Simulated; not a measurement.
The same group exchange along the group B, Al, In.

Gas-phase electronic energies from the program, PBE0-D4/def2-TZVP geometries. CCSD(T)/CBS adds triple-zeta CCSD(T) − MP2 to the extrapolated MP2 energy (def2 sets, frozen cores). This one scheme is used for every species. Functionals use def2-TZVPP. Elements past krypton have def2 core potentials. For In outer-core shells are correlated without core-valence functions, which leaves a few kJ/mol of doubt a bond. Each species was taken in one conformer, which may not be the lowest.

| reaction | PBE0-D4 (kJ/mol) | PBE-D4 (kJ/mol) | MP2/CBS(def2) (kJ/mol) | ωB97X-V (kJ/mol) | CCSD(T)/CBS(def2) (kJ/mol) |
| --- | --- | --- | --- | --- | --- |
| `CB(S)S` + `COCO` → `COB(S)S` + `CCO` | -102 | -99 | -111 | -104 | -108 |
| `[CH3][Al]([SH])[SH]` + `COCO` → `C[O][Al]([SH])[SH]` + `CCO` | -116 | -111 | -130 | -121 | -126 |
| `[CH3][In]([SH])[SH]` + `COCO` → `C[O][In]([SH])[SH]` + `CCO` | -24 | -27 | -34 | -27 | -34 |

Largest T1 diagnostic: 0.015, for `C[O][In]([SH])[SH]`.

Wall-clock times of runs on species here: PBE0-D4/def2-TZVP vibrational analysis (3 runs), 63 s to 3.9 min each. They ran on 2 to 4 threads of Arm Neoverse V1 or Intel Xeon Platinum 8375C (where recorded). Some shared hosts; development build.
